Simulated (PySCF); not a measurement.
Here is a job for PySCF.
```python
from pyscf import gto, scf, dft

mol = gto.Mole()
mol.atom = '''
    B    -0.579297    1.234690    0.548000
    O    -1.391448   -0.011194    0.253351
    B    -0.712762   -1.079500   -0.103568
    O     0.612727   -1.178703   -0.332190
    B     1.379527    0.029749   -0.325058
    O     0.727033    1.071838    0.119027
    H    -1.172806    2.106937   -0.042589
    H    -1.347548   -2.079495   -0.215197
    H     2.496513   -0.007675   -0.660589
'''
mol.basis = 'sto-3g'
mol.charge = 0
mol.spin = 2
mol.verbose = 3
mol.build()

mf = dft.UKS(mol)
mf.xc = 'b97-1'
mf.kernel()
```

### Question
Estimate the <S^2> that PySCF with B97-1/STO-3G returns for this input.

### Answer
2.006

### Question
Estimate the number of basis functions that B97-1/STO-3G returns for this input.

### Answer
33

### Question
Estimate the dipole moment that B97-1/STO-3G returns for this input.

### Answer
1.12 D

### Question
Give the HOMO energy at the level B97-1/STO-3G.

### Answer
-1.44 eV

These values belong to the state on which the SCF converged, which isn't shown to be the lowest.
